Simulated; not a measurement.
`CC(C)BCl` + `N[Si](Cl)(Cl)Cl` → `CC(C)N[Si](Cl)(Cl)Cl` + `BCl`  (substitution at a C–B bond)

Program: an electronic-structure code. Geometries: PBE0-D4/def2-TZVP. ΔE: electronic, gas phase. CBS: MP2 limit from def2 TZ/QZ plus the TZ coupled-cluster correction, frozen cores. This one scheme is used for every species. Functionals use def2-TZVPP. One conformer a species, not always the lowest.

`CC(C)BCl`:

Cartesian coordinates in Å:
```
C 0.501 -0.380 1.279
C 0.307 0.165 -0.129
C -0.227 -0.908 -1.086
B -0.522 1.476 -0.268
Cl -1.109 2.377 1.112
H 0.930 0.367 1.949
H -0.455 -0.692 1.711
H 1.161 -1.251 1.275
H 1.293 0.471 -0.524
H -0.324 -0.531 -2.107
H -1.212 -1.260 -0.767
H 0.438 -1.774 -1.106
H -0.781 1.940 -1.338
```

`N[Si](Cl)(Cl)Cl`:

Cartesian coordinates in Å:
```
N 0.771 0.571 0.583
Si -0.337 -0.285 -0.351
Cl -2.086 -0.767 0.587
Cl -0.826 0.854 -1.961
Cl 0.527 -2.032 -0.922
H 1.314 0.107 1.292
H 0.638 1.551 0.771
```

`CC(C)N[Si](Cl)(Cl)Cl`:

Cartesian coordinates in Å:
```
C 0.661 -0.652 -1.556
C 0.235 0.273 -0.428
C 1.334 1.249 -0.042
N -0.208 -0.491 0.732
Si -1.760 -0.492 1.360
Cl -2.365 1.376 1.920
Cl -3.153 -1.123 0.005
Cl -1.780 -1.728 2.973
H 0.958 -0.082 -2.439
H 1.516 -1.262 -1.248
H -0.154 -1.324 -1.833
H -0.631 0.852 -0.770
H 2.213 0.709 0.323
H 0.994 1.921 0.748
H 1.644 1.849 -0.901
H 0.496 -1.076 1.157
```

`BCl`:

Cartesian coordinates in Å:
```
B -0.070 0.131 0.035
Cl 0.723 -1.357 -0.366
H -0.077 0.473 1.175
H -0.576 0.752 -0.844
```

```json
{"species": "`CC(C)BCl`", "LC-ωPBE energy (Eh)": "-604.06900"}
{"species": "`N[Si](Cl)(Cl)Cl`", "LC-ωPBE energy (Eh)": "-1725.82738"}
{"species": "`CC(C)N[Si](Cl)(Cl)Cl`", "LC-ωPBE energy (Eh)": "-1843.73251"}
{"species": "`BCl`", "LC-ωPBE energy (Eh)": "-486.13971"}
```

(1) Work out ΔE.

Largest T1 diagnostic among the species: 0.012.

Results:

(1) ΔE = (-1843.73251) + (-486.13971) − (-604.06900) − (-1725.82738) = 0.02416 Eh = +15.2 kcal/mol. CCSD(T)/CBS gives +13.7 kcal/mol.

At CCSD(T), def2-SVP lies −4.1 kcal/mol from the extrapolated value and def2-TZVPP −0.7 kcal/mol. The D4 term adds −1.8 kcal/mol with B3LYP and −1.2 kcal/mol with PBE0; it sums over pairs of atoms, weighted by their polarisabilities, and B3LYP, whose exchange is more repulsive, gets the larger term.

B3LYP here is the variant with VWN-RPA as its local correlation; programs differ in this.

Wall times of runs on species here (4 to 16 atoms): CCSD(T)/def2-SVP single point (4 runs), 0.25 to 6.5 s each on 2 to 4 threads, plus one NVIDIA H100 GPU for one of the runs; PBE0-D4/def2-TZVPP single point (4 runs), 0.55 to 3.2 s each on 2 to 4 threads, plus one NVIDIA H100 GPU for one of the runs; PBE0-D4/def2-TZVP relaxation (4 runs), 3.1 to 75 s each on 2 to 4 threads, plus one NVIDIA H100 GPU for one of the runs; PBE0-D4/def2-TZVP vibrational analysis (4 runs), 3.1 s to 3.2 min each on 2 to 4 threads, plus one NVIDIA H100 GPU for one of the runs. They ran on various AMD EPYC and Arm Neoverse processors (where recorded). Some hosts and some GPUs were shared, so the times are rough. The program was a development build.
